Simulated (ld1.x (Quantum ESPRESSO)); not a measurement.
**PBEsol ultrasoft dataset for Tm, scalar-relativistic all-electron reference.**

Tm, ultrasoft, made with ld1.x (Quantum ESPRESSO) 7.5 (PBEsol, scalar-relativistic). Core [Kr] 4d10, reference 4f13 5s2 5p6 5d0 6s2 6p0. Waves: 5s (bound): rcut 1.75, rcutus 2.35 bohr; 6s (bound): rcut 1.75, rcutus 2.35 bohr; 5p (bound): rcut 1.95, rcutus 2.30 bohr; 6p (bound, empty): rcut 1.95, rcutus 2.30 bohr; 5d (bound, empty): rcut 2.90, rcutus 3.20 bohr; 5d channel at 1.45 Ry: rcut 2.90, rcutus 3.20 bohr; 4f (bound): rcut 0.75, rcutus 0.85 bohr; 4f channel at 0.15 Ry: rcut 0.75, rcutus 0.85 bohr. Local part: all-electron potential smoothed inside 2.30 bohr (lloc = -1). Core correction: Bessel-smoothed model core inside 0.85 bohr. Augmentation charge: built from norm-conserving waves at rcut, not smoothed further.

All-electron outer shells of the reference configuration (PBEsol, scalar-relativistic, ld1.x):

```tsv
shell	level (eV)	outermost node (bohr)	outermost maximum (bohr)
4p	-325.97	0.26	0.49
4d	-171.48	0.24	0.50
5s	-53.42	0.59	1.10
5p	-26.94	0.64	1.26
6s	-3.89	1.49	3.33
4f	-3.14	–	0.50
6p	-1.10	1.84	4.67
5d	-0.80	0.72	2.10
```

Task: Is the overlap operator S = 1 + Σ q|β⟩⟨β| positive definite (Bessel basis up to 400 Ry)?

Result: No: its lowest eigenvalue is -67.751, in the d channel, so the generalised eigenproblem breaks down once the basis is large enough.

Task: Tests: 4f13 5s2 5p6 5d0 6s1 6p0; 4f13 5s2 5p6 5d0 6s0 6p0; 4f12 5s2 5p6 5d0 6s0 6p0; 4f13 5s2 5p6 5d0 6s1 6p1; 4f13 5s2 5p6 5d0.5 6s1.5 6p0; 4f12 5s2 5p6 5d1 6s2 6p0; 4f12 5s2 5p6 5d1 6s1 6p0. Which has the largest error in its energy relative to the reference configuration, and how large is it?

Result: 4f13 5s2 5p6 5d0 6s0 6p0, with +2050 meV (all-electron minus pseudo) on +18.45 eV.

A Bessel basis up to 400 Ry misses an occupied level by 0.17 Ry, so cutoffs and ghosts were not judged. Its overlap operator is not positive definite in a basis up to 400 Ry (lowest eigenvalue s -0.03, d -67.75), so the file is unfit for use: the generalised eigenproblem breaks down once the basis is large enough, and its test numbers describe a broken file. The potential misses its own reference levels by up to 1.7 eV, so it is not fit for use.

Cost: the run behind this took 3.9 s of wall time on one thread (processor not recorded).
